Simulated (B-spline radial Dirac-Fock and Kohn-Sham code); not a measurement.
## Radiative decay of the L2 hole in Es⁶⁺

System: the Es⁶⁺ ion, configuration [Rn] 5f7.

The computed values come from a radial B-spline solver: a relativistic independent-particle model: LDA orbitals of the hole state, radiative multipoles to third order, Auger rates from the Coulomb interaction with a continuum orbital, Dirac-Fock energies.

| line | multipole | energy (eV) | rate (s⁻¹) | share (%) |
| --- | --- | --- | --- | --- |
| Lη (L2-M1) | E1 | 18873.8 | 1.98e+14 | 2.13 |
| L2-M3 | E2 | 20593.1 | 1.16e+13 | 0.124 |
| Lβ1 (L2-M4) | E1 | 21243.6 | 6.95e+15 | 74.8 |
| Lγ5 (L2-N1) | E1 | 23974.2 | 5.56e+13 | 0.598 |
| L2-N3 | E2 | 24523.1 | 3.69e+12 | 0.0397 |
| Lγ1 (L2-N4) | E1 | 24830.0 | 1.67e+15 | 17.9 |
| L2-N6 | E2 | 25299.1 | 1.26e+13 | 0.136 |
| L2-O1 | E1 | 25425.8 | 1.55e+13 | 0.167 |
| Lγ6 (L2-O4) | E1 | 25721.5 | 3.72e+14 | 4.00 |
| L2-P1 | E1 | 25816.0 | 3.61e+12 | 0.0389 |

The listed lines hold 99.9 % of the radiative rate. The radiative width is 6.12 eV in the length form and 6.28 eV in the velocity form; the two differ because the transition energies are not eigenvalue differences of the potential that gave the orbitals.
